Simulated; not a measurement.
Isolated molecules relaxed with PBE0-D4/def2-TZVP; ΔE leaves out vibrations. CBS: MP2 limit from def2 TZ/QZ plus the TZ coupled-cluster correction, frozen cores. DFT in def2-TZVPP. B3LYP here is the variant with VWN-RPA as its local correlation; programs differ in this. def2 core potentials past Kr. For I outer-core shells are correlated without core-valence functions, which leaves a few kJ/mol of doubt a bond. Each species was taken in one conformer, which may not be the lowest.

Reaction (formal exchange of groups at the Si–C bond): `Cl[SiH2]C1=CS1` + `CC(F)I` → `FC(I)[SiH2]Cl` + `CC1=CS1`

```
             level  ΔE (kJ/mol)
        r2SCANh-D4         40.3
          BHLYP-D4         38.9
            B2PLYP         42.1
              PBE0         36.6
             B3LYP         40.3
      MP2/def2-SVP         45.1
    MP2/def2-QZVPP         42.1
SCS-MP2/def2-QZVPP         42.9
```

(1) What does CCSD(T)/CBS give? (Best estimate.)

Largest T1 diagnostic among the species: 0.012.

Results:

(1) The calculation gave: +40.5 kJ/mol. The listed levels differ from it by -0.2, -1.6, 1.6, -3.9, -0.2, 4.6, 1.6, 2.4 kJ/mol.

Leaving LDA and LC-ωPBE aside and taking each functional with its dispersion term where it has one, the values, not all of them listed here, spread over 8.4 kJ/mol, from PBE-D4 to B2PLYP. LDA lies −3.6 kJ/mol from PBE without D4. At CCSD(T), def2-SVP lies +4.1 kJ/mol from the extrapolated value and def2-TZVPP +2.4 kJ/mol.

CCSD(T)/CBS has its own doubt, a few kJ/mol and more with outer-core shells, so smaller differences from it don't rank the levels.

Wall times of runs on species here (8 atoms): PBE-D4/def2-TZVPP single point (4 runs), 2.1 to 4 s each; BHLYP-D4/def2-TZVPP single point (4 runs), 2.2 to 6 s each; MP2/def2-QZVPP single point (4 runs), 17 to 35 s each; CCSD(T)/def2-TZVPP single point (4 runs), 43 s to 4.2 min each. They ran on 2 to 4 threads of Arm Neoverse V1 or Arm Neoverse V2 (where recorded). Some hosts were shared, and the program was a development build.
